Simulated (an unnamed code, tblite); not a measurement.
Series GaMe2X: gap (eV) at several levels, gas phase, relaxed structures; the unnamed code, xTB through tblite. Core potentials for I in the def2 sets, no spin–orbit coupling. The structures are stationary points that may keep the symmetry of their start.

| species | state | geometry | GFN1-xTB | GFN2-xTB | PBE-D4/def2-SVP | r2SCAN-D4/def2-TZVP | PBE0-D4/def2-SVP | PBE0-D4/def2-TZVP |
| --- | --- | --- | --- | --- | --- | --- | --- | --- |
| GaMe2I (C2H6GaI) | singlet | r2SCAN-D4/def2-SVP | 5.56 | 4.64 | 4.04 | 4.60 | 5.94 | 5.98 |
| GaMe2Cl (C2H6ClGa) | singlet | PBE-D4/def2-SVP | 5.85 | 4.62 | 4.81 | 5.39 | 6.91 | 6.92 |
| GaMe2(OH) (C2H7GaO) | singlet | PBE0-D4/def2-SVP | 6.22 | 4.88 | 5.41 | 5.98 | 7.55 | 7.51 |
| GaMe2(CCH) (C4H7Ga) | singlet | PBE0-D4/def2-SVP | 5.00 | 4.96 | 4.20 | 4.67 | 6.23 | 6.22 |
| GaMe2(NH2) (C2H8GaN) | singlet | r2SCAN-D4/def2-SVP | 6.00 | 4.78 | 5.04 | 5.64 | 7.21 | 7.22 |
| GaMe2(PH2) (C2H8GaP) | singlet | PBE0-D4/def2-SVP | 5.04 | 3.99 | 4.04 | 4.50 | 5.88 | 5.88 |
| GaMe2(AsH2) (C2H8AsGa) | singlet | PBE-D4/def2-SVP | 4.40 | 3.95 | 3.92 | 4.39 | 5.71 | 5.71 |
| GaMe2Ph (C8H11Ga) | singlet | PBE-D4/def2-SVP | 3.73 | 3.71 | 4.25 | 4.57 | 6.03 | 6.00 |

Question: Estimate the rows for GaMe2F (C2H6FGa) (singlet, B3LYP-D4/def2-SVP geometry); GaMe2H (C2H7Ga) (singlet, PBE-D4/def2-SVP geometry); GaMe2Br (C2H6BrGa) (singlet, r2SCAN-D4/def2-SVP geometry).

Answer: 
```json
{"species": "GaMe2F (C2H6FGa)", "state": "singlet", "geometry": "B3LYP-D4/def2-SVP", "GFN1-xTB": "5.88", "GFN2-xTB": "4.66", "PBE-D4/def2-SVP": "5.25", "r2SCAN-D4/def2-TZVP": "5.84", "PBE0-D4/def2-SVP": "7.42", "PBE0-D4/def2-TZVP": "7.39"}
{"species": "GaMe2H (C2H7Ga)", "state": "singlet", "geometry": "PBE-D4/def2-SVP", "GFN1-xTB": "6.44", "GFN2-xTB": "5.13", "PBE-D4/def2-SVP": "4.63", "r2SCAN-D4/def2-TZVP": "5.19", "PBE0-D4/def2-SVP": "6.69", "PBE0-D4/def2-TZVP": "6.67"}
{"species": "GaMe2Br (C2H6BrGa)", "state": "singlet", "geometry": "r2SCAN-D4/def2-SVP", "GFN1-xTB": "5.64", "GFN2-xTB": "4.66", "PBE-D4/def2-SVP": "4.55", "r2SCAN-D4/def2-TZVP": "5.15", "PBE0-D4/def2-SVP": "6.59", "PBE0-D4/def2-TZVP": "6.63"}
```

Over the 11 species that have every level, the mean is 5.43 at GFN1-xTB, 4.54 at GFN2-xTB, 4.56 at PBE-D4/def2-SVP, 5.08 at r2SCAN-D4/def2-TZVP, 6.56 at PBE0-D4/def2-SVP, 6.56 at PBE0-D4/def2-TZVP. Orbital gaps grow with the share of exact exchange and aren't one observable across functionals.

Time and hardware: 168 timed runs behind this (inputs of 10 to 20 atoms), on 1 to 4 threads of various AMD EPYC, Arm Neoverse and Intel Xeon processors, plus one NVIDIA H100 GPU for 9 of the runs. For example: PBE0-D4/def2-SVP relaxation in the unnamed code (3 runs, 11 to 12 atoms), 9 to 27 s each on 4 threads. The times give a sense of scale. The hosts and some GPUs were shared, so the times are rough. The unnamed code was a development build.
